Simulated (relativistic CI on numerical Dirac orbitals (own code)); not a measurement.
What each ingredient does to the levels of Md²⁸⁺

Base calculation: Dirac-Coulomb-Breit CI, orbitals from a KLI potential per configuration, a model potential for QED, unscaled Slater integrals.

CI space (outside the closed core [Kr] 4d10 4f14): 5s2 5p6 5d5, 5s2 5p6 5d4 5f, 5s2 5p5 5d6, 5s2 5p6 5d4 6p, 5s2 5p6 5d3 5f 6s, 5s2 5p6 5d3 6s 6p, 5s2 5p6 5d3 6s2, 5s2 5p6 5d2 5f 6s2, 5s2 5p6 5d2 6s2 6p, 5p6 5d7, 5p5 5d8. Double excitations out of closed p, d and f shells are left out; levels of such configurations are missing from the list, as are those of other unlisted configurations, and high levels can miss mixing partners.

The lowest level and the first level of each name with at least 55 % of one term (blank where a level has no safe partner in the second run):

| Level | Base (cm⁻¹) | Shift (cm⁻¹) |
| --- | --- | --- |
| 5s2 5p6 5d5 4P_5/2 | 0 | 0 |
| 5s2 5p6 5d5 2D_3/2 | 227030 | +268 |
| 5s2 5p6 5d5 4G_9/2 | 308988 | -266 |
| 5s2 5p6 5d5 4D_1/2 | 316392 | -257 |
| 5s2 5p6 5d5 2I_13/2 | 319590 | -275 |
| 5s2 5p6 5d5 2G_7/2 | 343645 | -274 |
| 5s2 5p6 5d5 4F_5/2 | 345117 | +67 |
| 5s2 5p6 5d5 2P_3/2 | 414515 | +123 |
| 5s2 5p5 5d6 4H°_13/2 | 1319063 | -266 |
| 5s2 5p5 5d6 4I°_15/2 | 1347198 | -273 |

At this charge energies of transitions that change n are usually good to better than 1 %, and those within a shell (Δn = 0) to a few per cent. Terms inside the open d or f shell come out 10 to 20 % too wide with unscaled integrals.

**Question.** One thing was changed in a second run, which moved the levels as shown. Which?
A. Breit term removed
B. QED terms removed
C. only the first 3 configurations

**Answer.** C. Only the first 3 configurations. With fewer configurations the levels that remain lose their mixing partners.

LS names give the leading component of a level, which can be under half, so a name can repeat, a term be missing and a line seem to break the LS rules.

Cost: of two timed runs behind this, the shorter needed 0.49 s of wall time and the longer 1.5 s, on one thread of Intel Xeon Platinum 8375C (Ice Lake). The hosts were shared with other jobs, which can slow a run.
